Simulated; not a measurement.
`C[O][Bi]([CH3])[F]` + CH₄ → `[CH3][Bi]([CH3])[F]` + CH₃OH at 700 K and 1 bar (formal exchange of groups at a Bi–O bond).

Program: an electronic-structure code. Geometries: PBE0-D4/def2-TZVP. ΔE: electronic, gas phase. CCSD(T)/CBS is the MP2 limit (def2-TZVPP, def2-QZVPP) plus CCSD(T) − MP2 in def2-TZVPP, frozen cores. This one scheme is used for every species. Elements past krypton have def2 core potentials. For Bi outer-core shells are correlated without core-valence functions, which leaves a few kJ/mol of doubt a bond. Each species was taken in one conformer, which may not be the lowest.

| species | CCSD(T)/CBS energy (Eh) | H − E (kJ/mol) | S (J/(mol·K)) |
| --- | --- | --- | --- |
| `C[O][Bi]([CH3])[F]` | -468.87992 | 290.3 | 525.4 |
| CH₄ | -40.46206 | 145.9 | 224.0 |
| `[CH3][Bi]([CH3])[F]` | -393.70535 | 267.1 | 478.6 |
| CH₃OH | -115.61712 | 170.8 | 288.5 |

H − E and S are ideal-gas, rigid-rotor, harmonic terms from PBE0-D4/def2-TZVP, for one conformer and one mirror image of each species. 1 Eh = 2625.50 kJ/mol, R = 8.31446 J/(mol·K).

Task: By hand: ΔE, ΔH, ΔS and ΔG.

Result: ΔE = (-393.70535) + (-115.61712) − (-468.87992) − (-40.46206) = 0.01951 Eh = 51.2 kJ/mol. Δ(H − E) = 267.1 + 170.8 − 290.3 − 145.9 = 1.7, so ΔH = 52.9 kJ/mol. ΔS = 478.6 + 288.5 − 525.4 − 224.0 = 17.7 J/(mol·K). ΔG = 52.9 − 700 × (17.7)/1000 = 40.5 kJ/mol.

Task: By hand: the equilibrium constant, and the temperature at which ΔG would vanish if ΔH and ΔS stayed fixed.

Result: log₁₀ K = −ΔG/(RT ln 10) = -3.0. ΔG = 0 at ΔH/ΔS = 2989 K, far beyond where these terms or the molecules hold.

ΔH outweighs TΔS. A doubt of 5 kJ/mol in ΔE shifts log₁₀ K by 0.4 here. Other conformers and mirror images would add mixing entropy, several J/(mol·K) or more a flexible species. Modes under 60 cm⁻¹, often nearly free rotors, make the harmonic entropy too high. These are equilibria of isolated gas molecules and say nothing of rates. Largest T1 diagnostic: 0.015 (customary marks: 0.02 for closed shells, 0.045 for open ones).

Wall-clock times of runs on species here (5 to 11 atoms): PBE0-D4/def2-TZVPP single point (4 runs), 0.25 to 2 s each on 2 to 4 threads; PBE0-D4/def2-TZVP relaxation (4 runs), 0.85 to 71 s each on 2 to 4 threads; MP2/def2-QZVPP single point (2 runs), 9.5 to 15 s each on 4 threads; CCSD(T)/def2-TZVPP single point (4 runs), 0.55 s to 1.7 min each on 2 to 4 threads; CCSD(T)/def2-QZVPP single point (2 runs), 4.8 to 87 s each on 2 threads; PBE0-D4/def2-TZVP vibrational analysis (4 runs), 1.7 s to 1.9 min each on 2 to 4 threads. The processor was Intel Xeon 6975P-C (where recorded). Some hosts were shared with other jobs. The program was a development build.
